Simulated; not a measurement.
Results of a calculation; reference values are marked as such.
Spin polarisation of the 6d4 shell in neutral seaborgium. Start: [Rn] 5f14 6d(up 2, down 2) 7s2; electrons of 6d are moved from spin down to spin up, other shells keep equal spins. Code: a radial shooting solver on a logarithmic mesh with Libxc functionals. Model: scalar-relativistic Kohn-Sham, SCAN, spin-polarised, spherical densities, finite nucleus; meta-GGA in the generalised Kohn-Sham scheme; Fermi nuclear charge, rms radius of each element as measured or else 0.836 A^(1/3) + 0.57 fm.

[
 {"moment (Bohr magnetons)": "0", "E - E(0) (eV)": "0.000", "e(6d up) (eV)": "-3.839", "e(6d down) (eV)": "-3.839", "7s down minus up (eV)": "0.000", "5f down minus up (eV)": "0.000", "6p down minus up (eV)": "0.000"},
 {"moment (Bohr magnetons)": "1", "E - E(0) (eV)": "-0.131", "e(6d up) (eV)": "-4.083", "e(6d down) (eV)": "-3.557", "7s down minus up (eV)": "0.500", "5f down minus up (eV)": "0.114", "6p down minus up (eV)": "0.275"},
 {"moment (Bohr magnetons)": "2", "E - E(0) (eV)": "-0.521", "e(6d up) (eV)": "-4.285", "e(6d down) (eV)": "-3.255", "7s down minus up (eV)": "1.014", "5f down minus up (eV)": "0.229", "6p down minus up (eV)": "0.570"},
 {"moment (Bohr magnetons)": "3", "E - E(0) (eV)": "-1.155", "e(6d up) (eV)": "-4.445", "e(6d down) (eV)": "-2.885", "7s down minus up (eV)": "1.434", "5f down minus up (eV)": "0.343", "6p down minus up (eV)": "0.909"}
]

At moment 3 the spin-polarisation energy is -1.155 eV and the 6d exchange splitting 1.560 eV, that is 0.520 eV per Bohr magneton; E = -I m^2/4 would give I = 0.513 eV.

Time and hardware: 4 timed runs behind this needed 0.45 to 0.81 s of wall time each, on one thread (processor not recorded).
